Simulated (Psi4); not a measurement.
C₅H₇O₂, charge -1, singlet, geometry from GFN2-xTB (a state made from the parent by changing its charge) (a gas-phase anion, which may not be bound at this level); MP2/STO-3G (Psi4).

Here is a job for Psi4.
```
memory 2 GB

molecule mol {
-1 1
  C     2.533114    0.469340    0.315377
  C     1.235217   -0.287259   -0.073214
  O     1.352484   -1.415002   -0.564172
  C     0.070106    0.447527    0.199846
  C    -1.267587    0.080629   -0.019059
  C    -2.275345    1.176137    0.419421
  O    -1.724950   -0.962650   -0.497584
  H     3.399270   -0.147562    0.081307
  H     2.533744    0.695163    1.381333
  H     2.603309    1.406508   -0.236028
  H     0.223966    1.429695    0.638440
  H    -2.165861    1.385959    1.483022
  H    -3.291438    0.835907    0.226079
  H    -2.096297    2.097304   -0.134339
}

set basis sto-3g
set reference rhf

energy('mp2')
print_variables()
```

Problem. Predict the main parts of the log of this Psi4 run.

Solution. 
```
    SCF Algorithm Type (re)set to DF.

   => Loading Basis Set <=

    Name: STO-3G
    Role: ORBITAL
    Keyword: BASIS

         ---------------------------------------------------------
                                   SCF
               by Justin Turney, Rob Parrish, Andy Simmonett
                          and Daniel G. A. Smith
                              RHF Reference
         ---------------------------------------------------------

  ==> Geometry <==

    Molecular point group: c1
    Full point group: C1

    Geometry (in Angstrom), charge = -1, multiplicity = 1:

       Center              X                  Y                   Z               Mass
    ------------   -----------------  -----------------  -----------------  -----------------
         C            2.545182970981     0.546382083781     0.349780831787    12.000000000000
         C            1.247285970981    -0.210216916219    -0.038810168213    12.000000000000
         O            1.364552970981    -1.337959916219    -0.529768168213    15.994914619570
         C            0.082174970981     0.524569083781     0.234249831787    12.000000000000
         C           -1.255518029019     0.157671083781     0.015344831787    12.000000000000
         C           -2.263276029019     1.253179083781     0.453824831787    12.000000000000
         O           -1.712881029019    -0.885607916219    -0.463180168213    15.994914619570
         H            3.411338970981    -0.070519916219     0.115710831787     1.007825032230
         H            2.545812970981     0.772205083781     1.415736831787     1.007825032230
         H            2.615377970981     1.483550083781    -0.201624168213     1.007825032230
         H            0.236034970981     1.506737083781     0.672843831787     1.007825032230
         H           -2.153792029019     1.463001083781     1.517425831787     1.007825032230
         H           -3.279369029019     0.912949083781     0.260482831787     1.007825032230
         H           -2.084228029019     2.174346083781    -0.099935168213     1.007825032230

  Running in c1 symmetry.

  Rotational constants: A =      0.18060  B =      0.05499  C =      0.04283 [cm^-1]
  Rotational constants: A =   5414.39967  B =   1648.47330  C =   1283.95410 [MHz]
  Nuclear repulsion =  280.306415072118739

  Charge       = -1
  Multiplicity = 1
  Electrons    = 54
  Nalpha       = 27
  Nbeta        = 27

  ==> Algorithm <==

  SCF Algorithm Type is DF.
  DIIS enabled.
[...]
  @DF-RHF Final Energy:  -338.59553181779586
    Total Energy =                       -338.5955318177958588
[...]

  //>>>>>>>>>>>>>>>>>>>>>>>>>>>>>>>>>>>//
  //               DFMP2               //
  //<<<<<<<<<<<<<<<<<<<<<<<<<<<<<<<<<<<//

   => Loading Basis Set <=

    Name: (STO-3G AUX)
    Role: RIFIT
    Keyword: DF_BASIS_MP2

	 --------------------------------------------------------
	                          DF-MP2
	      2nd-Order Density-Fitted Moller-Plesset Theory

	        Rob Parrish, Justin Turney, Andy Simmonett,
	           Ed Hohenstein, and C. David Sherrill
	 --------------------------------------------------------

   => Auxiliary Basis Set <=

  Basis Set: (STO-3G AUX)
    Blend: DEF2-SVP-RI
    Number of shells: 154
    Number of basis functions: 434
    Number of Cartesian functions: 490
    Spherical Harmonics?: true
    Max angular momentum: 3

	 --------------------------------------------------------
	                 NBF =    42, NAUX =   434
	 --------------------------------------------------------
	   CLASS    FOCC     OCC    AOCC    AVIR     VIR    FVIR
	   PAIRS       0      27      27      15      15       0
	 --------------------------------------------------------

	-----------------------------------------------------------
	 ==================> DF-MP2 Energies <====================
	-----------------------------------------------------------
	 Reference Energy          =    -338.5955318177958588 [Eh]
	 Singles Energy            =      -0.0000000000000000 [Eh]
	 Same-Spin Energy          =      -0.0680357816357255 [Eh]
	 Opposite-Spin Energy      =      -0.3020765115665855 [Eh]
	 Correlation Energy        =      -0.3701122932023110 [Eh]
	 Total Energy              =    -338.9656441109981415 [Eh]
	-----------------------------------------------------------
	 ================> DF-SCS-MP2 Energies <==================
	-----------------------------------------------------------
	 SCS Same-Spin Scale       =       0.3333333333333333 [-]
	 SCS Opposite-Spin Scale   =       1.2000000000000000 [-]
	 SCS Same-Spin Energy      =      -0.0226785938785752 [Eh]
	 SCS Opposite-Spin Energy  =      -0.3624918138799026 [Eh]
	 SCS Correlation Energy    =      -0.3851704077584778 [Eh]
	 SCS Total Energy          =    -338.9807022255543529 [Eh]
	-----------------------------------------------------------

  Variable Map:
  ----------------------------------------------------------------------------
[...]
  Array Variable Map:
  ----------------------------------------------------------------------------
[...]
[...]
```
